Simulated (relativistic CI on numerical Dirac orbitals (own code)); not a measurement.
Inner-shell lines of Os LXII

Method of calculation: Dirac-Coulomb-Breit CI, KLI orbitals optimised for each configuration, model QED, valence Slater integrals scaled by 0.9 (own radial code, finite nucleus).

CI space (outside the closed core 1s2 2p6): 2s²3s²3p³, 2s3s²3p⁴, 2s3s²3p³4p, 2s3s3p⁴4p, 2s²3s3p⁴, 2s3s3p⁵. Levels of other configurations are missing.

The table holds the strongest lines. The upper levels have an inner-shell vacancy. Auger decay, open to those above the ionisation limit, is not computed, and radiative decays to configurations outside the model are missing too. Absolute energies can be off by a few tenths of a per cent, and at this charge the scaling can make term splittings too narrow, so close lines can change order. LS names give the leading component, which can be well under half, for lower levels too. Brackets number the levels in order of energy.

```
 E (eV)                  Upper                 Lower   A (s⁻¹)  gA (s⁻¹)
10796.5    2s3s²3p⁴ ⁴P5/2 [14]  2s²3s²3p³ ²D°5/2 [3]  2.85e+14  1.71e+15
10803.8    2s3s²3p⁴ ²D5/2 [19]  2s²3s²3p³ ²P°3/2 [8]  4.20e+14  2.52e+15
10803.8    2s3s²3p⁴ ²P3/2 [15]  2s²3s²3p³ ²D°5/2 [3]  5.26e+14  2.11e+15
10803.8    2s3s²3p⁴ ²S1/2 [16]  2s²3s²3p³ ²P°1/2 [4]  6.36e+14  1.27e+15
10807.9    2s3s²3p⁴ ⁴P5/2 [14]  2s²3s²3p³ ⁴S°3/2 [2]  3.35e+14  2.01e+15
11206.8    2s3s²3p⁴ ²P3/2 [15]  2s²3s²3p³ ²P°3/2 [1]  8.31e+14  3.32e+15
11207.5    2s3s3p⁵ ⁴P°5/2 [21]    2s²3s3p⁴ ⁴P5/2 [5]  4.24e+14  2.54e+15
11213.9    2s3s²3p⁴ ²D5/2 [19]  2s²3s²3p³ ²D°5/2 [3]  4.09e+14  2.46e+15
11215.7    2s3s²3p⁴ ⁴P3/2 [17]  2s²3s²3p³ ⁴S°3/2 [2]  3.48e+14  1.39e+15
11218.8    2s3s²3p⁴ ²D3/2 [20]  2s²3s²3p³ ²D°5/2 [3]  5.77e+14  2.31e+15
11219.8    2s3s3p⁵ ²P°3/2 [27]   2s²3s3p⁴ ²D5/2 [10]  6.37e+14  2.55e+15
11221.7    2s3s²3p⁴ ²P1/2 [18]  2s²3s²3p³ ⁴S°3/2 [2]  6.88e+14  1.38e+15
11225.5    2s3s3p⁵ ²P°3/2 [22]    2s²3s3p⁴ ⁴P5/2 [5]  6.12e+14  2.45e+15
14011.3  2s3s3p⁴4p ⁴D°7/2 [55]    2s²3s3p⁴ ⁴P5/2 [5]  1.48e+14  1.19e+15
14032.7  2s3s²3p³4p ²F7/2 [44]  2s²3s²3p³ ²D°5/2 [3]  1.57e+14  1.25e+15
14184.1  2s3s3p⁴4p ⁴P°5/2 [84]    2s²3s3p⁴ ⁴P5/2 [5]  2.23e+14  1.34e+15
14191.2  2s3s3p⁴4p ⁴D°7/2 [85]    2s²3s3p⁴ ⁴P5/2 [5]  1.42e+14  1.14e+15
14192.5  2s3s²3p³4p ²D5/2 [36]  2s²3s²3p³ ²P°3/2 [1]  2.43e+14  1.46e+15
14200.2  2s3s²3p³4p ²D5/2 [62]  2s²3s²3p³ ²D°5/2 [3]  1.91e+14  1.14e+15
14201.7  2s3s²3p³4p ²F7/2 [63]  2s²3s²3p³ ²D°5/2 [3]  1.77e+14  1.41e+15
```

The calculation behind this needed 0.23 s (wall time) on one thread (processor not recorded).
